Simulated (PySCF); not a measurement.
BH₂O₃, SMILES OB([O])O (connectivity only; charge and spin as stated), charge -1, multiplicity 1. Heavy atoms are numbered as in [O:1][B:2]([OH:3])[OH:4]. Hydrogens are named by the atom that carries them.

The structure is a stationary point at ωB97X-D3(BJ)/def2-SVPD. The spin state was assumed, not searched. The isomer is the one that the SMILES or the coordinates give; other isomers of the formula were not compared. The values are those of a single conformer.

These are ωB97X/def2-TZVPD run with PySCF values and carry that method's errors.

Mulliken values depend strongly on the basis, most of all with diffuse functions as here. Atomic charges (e), one atom of each kind:

```json
[
 {"atom": "O1", "meta-Löwdin": "-0.76", "IAO": "-0.79", "Mulliken": "-0.66"},
 {"atom": "B2", "meta-Löwdin": "0.48", "IAO": "0.53", "Mulliken": "0.44"},
 {"atom": "O3 (OH)", "meta-Löwdin": "-0.65", "IAO": "-0.68", "Mulliken": "-0.56"},
 {"atom": "H on O3", "meta-Löwdin": "0.29", "IAO": "0.31", "Mulliken": "0.17"}
]
```
